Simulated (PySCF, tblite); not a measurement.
Isomers of C5H9ClOSi2. Level: GFN2-xTB in tblite, geometry and Hessian alike; calculated harmonic values, unscaled, isolated species. Against measured fundamentals such values can be off by several per cent, at times by over 20. Modes of hydrogen on silicon can be 10 to 20 % off. One conformer each.

Electronic energies: PBE0/pcSseg-1 single points on the GFN2-xTB geometries (PySCF, gas phase).

```tsv
SMILES	electronic energy, lowest = 0 (kcal/mol)
O=CC#C[C@]([SiH3])(Cl)C[SiH3]	125.2
O[Si@H]1C=C[Si@@H](CCl)C=C1	46.3
[SiH3]OC1=C(Cl)C=C[SiH2]C1	67.2
O[Si@H]1C=C[Si@H](CCl)C=C1	47.9
C#C/C=C/O[SiH2][C@H]([SiH3])Cl	105.8
[SiH3][C@H](Cl)[SiH2]c1ccco1	77.1
C=CC[Si@@H]1C(=O)[SiH2][C@H]1Cl	96.9
C=C[Si@@H]1O[Si@](C)(Cl)C1=C	0.0
```

**Question.** How do GFN2-xTB zero-point energies change the relative energies?

**Answer.** 
```
                         SMILES  ZPE (kcal/mol)  of it from modes above 1550 cm⁻¹  electronic (kcal/mol)  with ZPE, lowest = 0 (kcal/mol)  lowest mode (cm⁻¹)  rings
   C=C[Si@@H]1O[Si@](C)(Cl)C1=C            78.2                              43.1                    0.0                              0.0                  39      1
    O[Si@H]1C=C[Si@@H](CCl)C=C1            76.7                              41.9                   46.3                             44.8                  40      1
     O[Si@H]1C=C[Si@H](CCl)C=C1            76.5                              42.0                   47.9                             46.1                  22      1
     [SiH3]OC1=C(Cl)C=C[SiH2]C1            73.5                              38.0                   67.2                             62.5                  33      1
   [SiH3][C@H](Cl)[SiH2]c1ccco1            73.1                              36.3                   77.1                             72.0                  18      1
C=CC[Si@@H]1C(=O)[SiH2][C@H]1Cl            74.9                              40.9                   96.9                             93.5                  28      1
 C#C/C=C/O[SiH2][C@H]([SiH3])Cl            70.7                              39.7                  105.8                             98.3                  25      0
  O=CC#C[C@]([SiH3])(Cl)C[SiH3]            69.3                              37.8                  125.2                            116.3                  40      0
```

The zero-point energies span 8.9 kcal/mol, from `O=CC#C[C@]([SiH3])(Cl)C[SiH3]` to `C=C[Si@@H]1O[Si@](C)(Cl)C1=C`. The order is unchanged.

**Question.** And how do the electronic energies of GFN2-xTB itself compare?

**Answer.** `C=C[Si@@H]1O[Si@](C)(Cl)C1=C` 3.8; `O[Si@H]1C=C[Si@@H](CCl)C=C1` 43.9; `O[Si@H]1C=C[Si@H](CCl)C=C1` 44.6; `[SiH3]OC1=C(Cl)C=C[SiH2]C1` 0.0; `[SiH3][C@H](Cl)[SiH2]c1ccco1` 31.6; `C=CC[Si@@H]1C(=O)[SiH2][C@H]1Cl` 86.7; `C#C/C=C/O[SiH2][C@H]([SiH3])Cl` 46.7; `O=CC#C[C@]([SiH3])(Cl)C[SiH3]` 69.8 kcal/mol, lowest = 0. Against the energies above, taken from the same isomer `C=C[Si@@H]1O[Si@](C)(Cl)C1=C`, the largest difference is 71.0 kcal/mol.

**Question.** What do entropy and thermal enthalpy add at 298.15 K and 1 bar (rigid rotor, harmonic oscillator, one conformer each)?

**Answer.** 
| SMILES | point group | symmetry number | S (cal/(mol K)) | H − H(0) (kcal/mol) | ZPE + H − H(0) − TS (kcal/mol) |
| --- | --- | --- | --- | --- | --- |
| C=C[Si@@H]1O[Si@](C)(Cl)C1=C | C1 | 1 | 114.4 | 8.63 | 52.7 |
| O[Si@H]1C=C[Si@@H](CCl)C=C1 | Cs | 1 | 107.3 | 7.94 | 52.6 |
| [SiH3]OC1=C(Cl)C=C[SiH2]C1 | C1 | 1 | 104.8 | 7.63 | 49.9 |
| C=CC[Si@@H]1C(=O)[SiH2][C@H]1Cl | C1 | 1 | 113.3 | 8.42 | 49.5 |
| O=CC#C[C@]([SiH3])(Cl)C[SiH3] | C1 | 1 | 117.5 | 9.11 | 43.4 |

Not tabulated: `O[Si@H]1C=C[Si@H](CCl)C=C1` (lowest mode only 22 cm⁻¹); `[SiH3][C@H](Cl)[SiH2]c1ccco1` (lowest mode only 18 cm⁻¹); `C#C/C=C/O[SiH2][C@H]([SiH3])Cl` (lowest mode only 25 cm⁻¹).

Wall time of the runs with 18 atoms in the input: PBE0/pcSseg-1 NMR shielding in PySCF (8 runs), 64 s to 2.6 min each. They ran on one thread of various Arm Neoverse and Intel Xeon processors. The times give a sense of scale. The hosts were shared with other jobs, which can slow a run.
